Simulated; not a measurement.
Reaction (ligand exchange at the Si–N bond): `CCN[SiH2]Cl` + `[NH2][AlH2]` → `[AlH2][NH][SiH2]Cl` + `CCN`

Gas-phase electronic energies from the program, PBE0-D4/def2-TZVP geometries. CCSD(T)/CBS is the MP2 limit (def2-TZVPP, def2-QZVPP) plus CCSD(T) − MP2 in def2-TZVPP, frozen cores. This one scheme is used for every species. Functionals use def2-TZVPP. Each species was taken in one conformer, which may not be the lowest.

| level | ΔE (eV) |
| --- | --- |
| revPBE-D4 | 0.01 |
| BHLYP-D4 | -0.01 |
| ωB97M-V | 0.00 |
| r2SCAN | -0.02 |
| LC-ωPBE | -0.01 |
| HF/def2-SVP | -0.07 |
| CCSD/def2-TZVPP | -0.04 |
| CCSD/CBS(def2) | -0.02 |

What does CCSD(T)/CBS give? (Best estimate.)

Computed: -0.02 eV. The listed levels differ from it by 0.03, 0.01, 0.02, 0.00, 0.01, -0.05, -0.02, 0.00 eV.

Largest T1 diagnostic among the species: 0.011.

Leaving LDA and LC-ωPBE aside and taking each functional with its dispersion term where it has one, the values, not all of them listed here, spread over 0.06 eV, from PBE-QIDH to BLYP-D4. LDA lies +0.06 eV from PBE without D4. In def2-TZVPP, CCSD(T) changes the Hartree–Fock value by +0.03 eV (the triples alone add +0.00 eV) and MP2 changes it by +0.05 eV.

CCSD(T)/CBS has its own doubt, a few kJ/mol and more with outer-core shells, so smaller differences from it don't rank the levels.

Wall-clock times of runs on species here (6 to 13 atoms): CCSD(T)/def2-SVP single point (4 runs), 0.87 to 4.4 s each; PBE0-D4/def2-TZVP vibrational analysis (4 runs), 46 s to 3 min each. They ran on 2 to 4 threads of Arm Neoverse V2 or Intel Xeon at 2.8 GHz (where recorded). Some hosts were shared, so the times are rough. The program was a development build.
